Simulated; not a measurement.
The numbers below are computed, except where a source is named.
All-electron atom: Al+ in [Ne] 3s2.

Level of theory: scalar-relativistic Kohn-Sham, LDA (Slater exchange, Perdew-Wang correlation), spin-polarised, spherical densities, finite nucleus; Fermi nuclear charge, rms radius 3.061 fm (a radial shooting solver on a logarithmic mesh with Libxc functionals).

Energy parts (hartree):
part                      energy
total                 -241.55126
kinetic                241.74499
electron-nucleus      -575.08823
Hartree                109.07935
exchange-correlation   -17.28736

Orbitals (lengths in bohr, moments of r in powers of bohr; <r^-3> diverges for s and p1/2):
orbital  occ.  eigenvalue (hartree)   <r^-3>
1s          2             -55.59504        -
2s          2              -4.25826        -
2p          6              -2.87010    35.84
3s          2              -0.54818        -
3p          0              -0.33628    2.042
3d          0              -0.11448  0.04035
4s          0              -0.13641        -

The highest occupied level is 3s at -14.917 eV. The electron density at the nucleus is 1492 e/bohr^3 (large components only).

Cost: the calculation behind this took 2.5 s on one thread (processor not recorded).
